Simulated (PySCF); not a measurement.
C2H2BF, SMILES C#CBF. Geometry: PBE-D3(BJ)/def2-SVP.

PySCF with TDDFT-PBE0/def2-SVPD puts the lowest singlet excitations at 4.63, 5.68, 6.28, 6.76, 8.09, 8.41 eV.

### Question
What are the lowest excitation roots from ADC(2)/aug-cc-pVDZ (PySCF 2.14.0)? (The exact figures need the calculation; the answer reports its results.)

### Answer
5.45, 6.33, 6.75, 7.43, 8.18, 8.51 eV. S1 differs by 0.81 eV (second minus first; roots are paired by order, and the bases may differ).
